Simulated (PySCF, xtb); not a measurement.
Se(Et)(GeH3) (C2H8GeSe), SMILES CC[Se][GeH3]. One conformer was computed; it need not be the lowest.

Harmonic wavenumbers (cm⁻¹) from GFN2-xTB run with xtb at its own minimum, in rising order: 64, 97, 131, 240, 264, 282, 460, 466, 525, 741, 763, 825, 851, 996, 1002, 1073, 1219, 1228, 1402, 1437, 1482, 1485, 1895, 1972, 2037, 2954, 2974, 2992, 3015, 3032.

Q: What does PySCF with PBE-D3(BJ)/def2-SVP give at its own minimum? (The exact figures need the calculation; the answer reports its results.)

A: 49, 88, 126, 252, 275, 288, 512, 517, 543, 726, 785, 833, 857, 950, 976, 1047, 1204, 1211, 1342, 1397, 1410, 1420, 2056, 2062, 2098, 2965, 2999, 3048, 3055, 3076. Paired by order, the mean absolute difference is 36 cm⁻¹ and the zero-point energies are 54.2 and 54.6 kcal/mol.
